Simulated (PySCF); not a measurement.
Structure problem from calculated spectra and properties.

Elements present: C, H, O and Si. Monoisotopic mass: 106.0450 u.

- UV, first state: lowest singlet excitation: 6.98 eV (178 nm, f = 0.014) [TDDFT PBE0/def2-SVPD]
- Dipole: 1.33 D [PBE0/def2-SVPD]
- Rotational structure: rotational constants A, B, C: 6.044, 1.356, 1.192 GHz [GFN2-xTB]
- Polarisability: 70.0 au [PBE0/def2-SVPD]
- 1H NMR: chemical shifts (computed TMS as zero) by class: 5.21 (1 H), 1.49 (2 H), 1.39 (2 H), 1.07 (3 H), 0.43 (2 H) ppm [GIAO PBE0/pcSseg-1]
- 13C NMR: chemical shifts (computed TMS as zero) by class: 24.7 (1 C), 21.0 (1 C), 18.7 (1 C) ppm [GIAO PBE0/pcSseg-1]
- UV, strongest line: among the 6 lowest singlet transitions: S5 at 8.41 eV (147 nm, f = 0.075) [TDDFT PBE0/def2-SVPD]

Electronic properties: PySCF, gas phase, density fitting. Levels stand in brackets. One conformer (not necessarily the lowest) at the GFN2-xTB geometry, without solvent, vibrations or thermal averaging. Each NMR value is the plain mean over a class of atoms that symmetry, rotation or inversion makes alike.

Task: Which formula fits the mass and the elements?

Result: C3H10O2Si (calculated 106.0450). No other formula that holds each of these elements comes within 0.0003 u with a fitting electron parity and a possible valence count.

Task: What is the compound? Reason from the data.

Result: Numbering: `[CH3:1][CH2:2][CH2:3][SiH:4]([OH:5])[OH:6]`. Its formula, C3H10O2Si, gives 0 degrees of unsaturation, so no ring and no π bond. 3 carbons fall into 3 classes; from least to most shielded: sp3 carbon bound to silicon [C3] (24.7 ppm), methyl carbon [C1] (21.0 ppm), chain CH2 carbon [C2] (18.7 ppm). Hydrogen classes from least to most shielded: 1 H on an oxygen-bound silicon, Si4 (5.21 ppm), 2 H on 2 silanol oxygens, O5/O6 (1.49 ppm, a mean of values up to 0.6 ppm apart in this geometry), 2 H on a chain CH2 carbon, C2 (1.39 ppm), 3 H on a methyl carbon, C1 (1.07 ppm, a mean of values up to 0.5 ppm apart in this geometry), 2 H on an sp3 carbon bound to silicon, C3 (0.43 ppm). The optimised geometry has point group C1 and is an asymmetric top. Structure: `O[SiH](O)CCC`. Computed isomers that give other values at the same levels: `CCO[Si@@H](C)O` (13C chemical shifts (computed TMS as zero) by class: 60.1 (1 C), 20.6 (1 C), -0.8 (1 C) ppm). The assignments are read from this structure; whether some other isomer fits the data as well wasn't checked.

The values belong to the conformer `[CH3:1][CH2:2][CH2:3][SiH:4]([OH:5])[OH:6]`: C1–C2–C3–Si4 180°, C2–C3–Si4–O5 57°, H–O5–Si4–C3 151°, H–O6–Si4–C3 56°.

Wall time of the runs with 16 atoms in the input: TDDFT PBE0/def2-SVPD, 38 s; PBE0/pcSseg-1 NMR shielding (2 runs), 24 to 52 s each. They ran on one thread of Arm Neoverse V1 (where recorded). Each time covers all that its run computed. Some hosts were shared with other jobs.
